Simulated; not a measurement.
The gradient vanishes at this geometry of Ca2O2.

```xyz
4

Ca     0.0000     1.4936     0.0000
O      1.4321     0.0000     0.0000
Ca     0.0000    -1.4936     0.0000
O     -1.4321     0.0000     0.0000
```
Charge 0, spin multiplicity 1.

Question: A frequency calculation with frozen-core MP2/def2-TZVP, restricted follows. What does it show?

Answer: Minimum. Modes (cm⁻¹): 222, 324, 434, 516, 549, 603. Frozen core orbitals: 12, fewer than the noble-gas cores hold. The multiplicity was held at 1; other spin states were not compared, and one may lie lower.
